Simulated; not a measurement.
Reaction (ligand exchange at the Si–N bond): `CO[Si](N)(F)Cl` + CH₃SH → `CO[Si](F)(Cl)SC` + NH₃

Isolated molecules relaxed with PBE0-D4/def2-TZVP; ΔE leaves out vibrations. CCSD(T)/CBS is the MP2 limit (def2-TZVPP, def2-QZVPP) plus CCSD(T) − MP2 in def2-TZVPP, frozen cores. This one scheme is used for every species. Functionals use def2-TZVPP. B3LYP here is the variant with VWN-RPA as its local correlation; programs differ in this. One conformer a species, not always the lowest.

```
             level  ΔE (kJ/mol)  difference from CCSD(T)/CBS
           PBE0-D4          6.2                         -4.5
               PBE          6.2                         -4.5
            r2SCAN         10.8                          0.1
              PBE0         11.6                          0.9
             B3LYP         20.3                          9.6
     HF/def2-TZVPP         33.4                         22.7
    MP2/def2-TZVPP          9.6                         -1.1
SCS-MP2/def2-TZVPP         14.8                          4.1
   CCSD/def2-TZVPP         18.8                          8.1
CCSD(T)/def2-TZVPP         13.9                          3.2
     HF/def2-QZVPP         34.5                         23.8
    MP2/def2-QZVPP          8.1                         -2.6
SCS-MP2/def2-QZVPP         13.5                          2.8
      HF/CBS(def2)         34.6                         23.9
     MP2/CBS(def2)          6.4                         -4.3
    CCSD/CBS(def2)         15.6                          4.9
       CCSD(T)/CBS         10.7                            0
```

Largest T1 diagnostic among the species: 0.011.

From PBE to PBE0 (25 % exact exchange), in def2-TZVPP and without D4, ΔE moves by +5.3 kJ/mol. In def2-TZVPP, CCSD(T) changes the Hartree–Fock value by −19.5 kJ/mol (the triples alone add −4.8 kJ/mol) and MP2 changes it by −23.9 kJ/mol.

CCSD(T)/CBS has its own doubt, a few kJ/mol and more with outer-core shells, so smaller differences from it don't rank the levels.

Wall-clock times of runs on species here (4 to 13 atoms): PBE0-D4/def2-TZVPP single point (4 runs), 0.35 to 3.4 s each on 2 to 4 threads, plus one NVIDIA H100 GPU for one of the runs; PBE0-D4/def2-TZVP vibrational analysis (3 runs), 7.5 s to 2.9 min each on 2 to 4 threads; CCSD(T)/def2-QZVPP single point (2 runs), 10 to 14 s each on 2 to 4 threads; PBE0-D4/def2-TZVP relaxation (4 runs), 2.4 to 65 s each on 2 to 4 threads, plus one NVIDIA H100 GPU for one of the runs. They ran on various AMD EPYC, Arm Neoverse and Intel Xeon processors. The hosts and some GPUs were shared, and the program was a development build.
